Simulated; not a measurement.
The numbers below are computed, except where a source is named.
Q: Rn3+, 83 electrons, occupied as [Hg] 6p3. Level of theory: Dirac Kohn-Sham, Slater X-alpha with alpha = 0.607, spin-unpolarised, spherical densities, point nucleus; open shells are shared between the two j in proportion to 2j + 1 (a radial shooting solver on a logarithmic mesh with Libxc functionals).

Spin-orbit splittings of the eigenvalues, e(l+1/2) - e(l-1/2), with zeta = 2 splitting/(2l+1) and mean radii in bohr:

shell  occ.  splitting (eV)  zeta (eV)  <r> j=l-1/2  <r> j=l+1/2
2p        6               ?          ?      0.05108      0.06050
3p        6           619.9      413.3       0.1535       0.1706
3d       10           129.7      51.89       0.1477       0.1528
4p        6           155.9      104.0       0.3569       0.3925
4d       10           28.99      11.60       0.3934       0.4045
4f       14           6.983      1.995       0.4058       0.4116
5p        6           32.80      21.87       0.8125       0.8977
5d       10           4.426      1.771        1.059        1.093
6p        3           4.715      3.143        2.035        2.257

Estimate the 2p splitting.

A: 2743 eV (zeta = 1829 eV).

Cost: the calculation behind this took 0.18 s of wall time on one thread (processor not recorded).
